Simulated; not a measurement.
FH4OSi2 (`O[SiH](F)[SiH2]`) radical. The species carries charge 0 and has multiplicity 2.

```xyz
8

O     1.307   -0.559    1.132
Si   -0.201    0.013    0.859
F    -0.324    1.512    1.410
Si   -0.822    0.117   -1.387
H     2.031   -0.219    0.604
H    -1.089   -0.848    1.668
H    -0.770   -1.186   -2.104
H    -0.133    1.171   -2.182
```

What are the harmonic wavenumbers in cm⁻¹ at PBE0-D4/def2-TZVP (finite differences of forces, unscaled)? (An estimate is asked.)

The calculation gave: 80, 153, 205, 271, 324, 412, 464, 515, 771, 819, 834, 888, 923, 946, 2203, 2227, 2258, 3920.

Is this a minimum?

Yes, all 18 modes are real.

Give the ideal-gas thermochemistry at 298.15 K and 1 bar (rigid rotor, harmonic oscillator; point group C1, symmetry number 1).

Zero-point energy 108.9 kJ/mol; H(298) − E = 129.2 kJ/mol; entropy 343.9 J/(mol·K), of which translation 165.7, rotation 110.6, vibration 61.9, electronic 5.8; G(298) − E = 26.7 kJ/mol. Modes under 100 cm⁻¹ are hindered rotations or soft bends, so the harmonic entropy is rough.

Wall-clock times of runs on this molecule (8 atoms): PBE0-D4/def2-TZVP relaxation, 40 s; PBE0-D4/def2-TZVP vibrational analysis, 83 s. They ran on 4 threads of Arm Neoverse V1. The hosts were shared, and the program was a development build.
